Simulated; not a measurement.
Reaction (redistribution): `NB[SiH2][SeH]` + `[SiH3]C[Se][SiH3]` → `NB[Se][SiH3]` + `[SiH3]C[SiH2][SeH]`

Gas-phase electronic energies from the program, PBE0-D4/def2-TZVP geometries. CCSD(T)/CBS is the MP2 limit (def2-TZVPP, def2-QZVPP) plus CCSD(T) − MP2 in def2-TZVPP, frozen cores. Functionals use def2-TZVPP. For Se outer-core shells are correlated without core-valence functions, which leaves a few kJ/mol of doubt a bond. Scalar relativity is left out up to krypton. Each species was taken in one conformer, which may not be the lowest.

CCSD(T)/CBS gives -31.6 kcal/mol.

Problem. Another level gave -31.8 kcal/mol. Which?
A. B2PLYP/def2-TZVPP
B. PBE/def2-TZVPP
C. MP2/def2-TZVPP
D. SCS-MP2/def2-TZVPP

Solution. D. SCS-MP2/def2-TZVPP -31.8, PBE -28.8, MP2/def2-TZVPP -33.4, B2PLYP -30.8 kcal/mol.

Largest T1 diagnostic among the species: 0.012.

The D4 term adds −0.8 kcal/mol with B3LYP and −0.4 kcal/mol with PBE0; it sums over pairs of atoms, weighted by their polarisabilities, and B3LYP, whose exchange is more repulsive, gets the larger term. From PBE to PBE0 (25 % exact exchange), in def2-TZVPP and without D4, ΔE moves by −1.7 kcal/mol.

B3LYP here is the variant with VWN-RPA as its local correlation; programs differ in this.

CCSD(T)/CBS has its own doubt, a few kJ/mol and more with outer-core shells, so smaller differences from it don't rank the levels.

Wall-clock times of runs on species here (10 to 12 atoms): PBE0-D4/def2-TZVPP single point (4 runs), 2.8 to 4.4 s each; MP2/def2-QZVPP single point (4 runs), 21 to 32 s each; CCSD(T)/def2-TZVPP single point (4 runs), 2 to 3.4 min each; PBE0-D4/def2-TZVP vibrational analysis, 2.5 min. They ran on 4 threads of various AMD EPYC, Arm Neoverse and Intel Xeon processors. The hosts were shared with other jobs. The program was a development build.
